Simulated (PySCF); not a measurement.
C3H7FSi.
Bonds: C1–C2 (double), C2–C3, C3–Si4, Si4–F5. Hydrogens: H6, H7 on C1; H8 on C2; H9, H10 on C3; H11, H12 on Si4.

Computed with PBE0-D3(BJ)/def2-SVP geometry optimisation, gas phase (PySCF).

**Question.** What internal coordinates does the optimisation give?

**Answer.** 
```
            bond  length (Å)
           C1=C2       1.336
           C2–C3       1.495
          C3–Si4       1.877
          Si4–F5       1.630
           C1–H6       1.095
           C1–H7       1.093
           C2–H8       1.097
   C3–H9, C3–H10       1.102
Si4–H11, Si4–H12       1.490
```

Bonds in one row agree within 0.01 Å and their mean is given. A selection of angles:
```
      angle  degrees
   C2–C1–H6    121.4
   C2–C1–H7    121.4
   H6–C1–H7    117.1
   C1–C2–C3    125.4
   C1–C2–H8    118.4
   C3–C2–H8    116.1
  C2–C3–Si4    108.6
   C2–C3–H9    111.7
  Si4–C3–H9    108.9
 Si4–C3–H10    108.3
  H9–C3–H10    107.7
  C3–Si4–F5    109.9
 C3–Si4–H11    110.1
 F5–Si4–H11    107.9
H11–Si4–H12    110.5
```

Torsions: C1–C2–C3–Si4 -97° (anticlinal); C2–C3–Si4–F5 -173° (antiperiplanar). The mirror-image conformer, all signs reversed, is as good.

The 2 C–C bonds span 1.336 Å (C1=C2, drawn double) to 1.495 Å (C2–C3, drawn single), a spread of 0.159 Å. Si4 (fluorine-bound silicon) is tetrahedral (angles from 107.9° to 110.5°).

Point group: C1 (no symmetry element, even within 0.4 Å). PBE0-D3(BJ)/def2-SVP frequencies: not computed here. The numbers are those of one conformer.

Run time: the PBE0-D3(BJ)/def2-SVP geometry optimisation behind this (12 atoms in its input) needed 34 s of wall time on one thread (processor not recorded).
